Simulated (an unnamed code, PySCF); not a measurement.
NO2, charge +1. Atoms are numbered in the order given.

```xyz
3

N      0.0000     0.0000     0.0000
O      0.0000     0.0000    -1.1193
O      0.0000     0.0000     1.1193
```
Charge +1, spin multiplicity 1.

Geometry optimised at TPSSh-D3(BJ)/def2-TZVP.

Vertical ionisation energy (IE) and electron affinity (EA) in eV. Rows of orbital energies are one-electron estimates. Where ΔSCF, EOM or ADC give a negative EA the extra electron is unbound and the value depends on the basis.

```csv
level,IE,EA
"−ε(HOMO), −ε(LUMO), HF/def2-TZVPD (PySCF)",…,…
"−ε(HOMO), −ε(LUMO), PBE/def2-TZVPD (PySCF)",19.47,12.06
EOM-CCSD/aug-cc-pVDZ (PySCF),24.27,6.89
"ΔSCF, CAM-B3LYP/def2-TZVPD (unnamed code), final states of multiplicity 2 and 2",24.58,7.72
"ΔSCF, PBE/def2-TZVPD (unnamed code), final states of multiplicity 2 and 2",24.54,7.10
```

Some entries are withheld; supply them. (An estimate is asked for; the answer gives what the named calculation found.)


- −ε(HOMO), −ε(LUMO), HF/def2-TZVPD (PySCF), IE: 25.07
- −ε(HOMO), −ε(LUMO), HF/def2-TZVPD (PySCF), EA: 6.25

What vertical singlet–triplet gap does ΔSCF give with CAM-B3LYP/def2-TZVPD (unnamed code) and with PBE/def2-TZVPD (unnamed code)? (Estimate from the structure and the level; the computed values follow.)

5.87 and 6.35 eV (triplet above singlet where positive).
